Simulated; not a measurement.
The numbers below are computed, except where a source is named.
Task: All-electron atom: the nobelium ion No6+ in [Rn] 5f9 7s1 (not the ground configuration). Code: a radial shooting solver on a logarithmic mesh with Libxc functionals. Model: scalar-relativistic Kohn-Sham, PBE, spin-polarised, spherical densities, finite nucleus; open shells are filled with parallel spins first (spin-orbit coupling, left out, can overturn this in heavy ions); Fermi nuclear charge, rms radius 5.9 fm (estimated from 0.836 A^(1/3) + 0.57 fm). Some entries of the table are withheld. Estimate them.

| orbital | occ. | eigenvalue (eV) | <r> (bohr) | r(max) (bohr) |
|---|---|---|---|---|
| 1s up | 1 | -150040.1 | 0.01161 | 0.006633 |
| 1s down | 1 | -150040.0 | 0.01161 | 0.006633 |
| 2s up | 1 | -29316.31 | 0.04870 | 0.04084 |
| 2s down | 1 | -29316.26 | 0.04870 | 0.04084 |
| 2p up | 3 | -23359.82 | 0.04692 | 0.03613 |
| 2p down | 3 | -23359.76 | 0.04692 | 0.03613 |
| 3s up | 1 | -7713.072 | 0.1261 | 0.1166 |
| 3s down | 1 | -7712.110 | 0.1261 | 0.1166 |
| 3p up | 3 | -6097.170 | 0.1329 | 0.1221 |
| 3p down | 3 | -6096.134 | 0.1329 | 0.1221 |
| 3d up | 5 | -4913.402 | 0.1216 | 0.1004 |
| 3d down | 5 | -4912.575 | 0.1216 | 0.1004 |
| 4s up | 1 | -2151.245 | 0.2702 | 0.2584 |
| 4s down | 1 | -2150.631 | 0.2702 | 0.2584 |
| 4p up | 3 | -1625.584 | 0.2959 | 0.2815 |
| 4p down | 3 | -1625.075 | 0.2959 | 0.2815 |
| 4d up | 5 | -1174.430 | 0.3056 | 0.2839 |
| 4d down | 5 | -1173.852 | 0.3055 | 0.2839 |
| 4f up | 7 | -724.4883 | 0.2943 | 0.2419 |
| 4f down | 7 | -723.5661 | 0.2943 | 0.2420 |
| 5s up | 1 | -576.7069 | 0.5448 | 0.5235 |
| 5s down | 1 | -573.9204 | 0.5438 | 0.5229 |
| 5p up | 3 | -406.5447 | 0.6183 | 0.5877 |
| 5p down | 3 | -403.0683 | 0.6172 | 0.5868 |
| 5d up | 5 | -249.1758 | 0.7056 | 0.6516 |
| 5d down | 5 | -245.2938 | 0.7048 | 0.6503 |
| 6s up | 1 | -154.5117 | 1.132 | (1) |
| 6s down | 1 | -151.4481 | 1.138 | (2) |
| 6p up | 3 | -108.6833 | (3) | 1.258 |
| 6p down | 3 | -106.3647 | (4) | 1.264 |
| 5f up | 7 | -102.4870 | 0.9008 | 0.7584 |
| 5f down | 2 | -98.6884 | 0.9066 | 0.7574 |
| 7s up | 1 | (5) | 2.306 | 2.208 |
| 7s down | 0 | (6) | 2.310 | 2.222 |

Result: 
(1) 6s up r(max) (bohr): 1.063
(2) 6s down r(max) (bohr): 1.066
(3) 6p up <r> (bohr): 1.359
(4) 6p down <r> (bohr): 1.367
(5) 7s up eigenvalue (eV): -60.6645
(6) 7s down eigenvalue (eV): -58.9584

Time and hardware: the run behind this needed 0.71 s on one thread (processor not recorded).
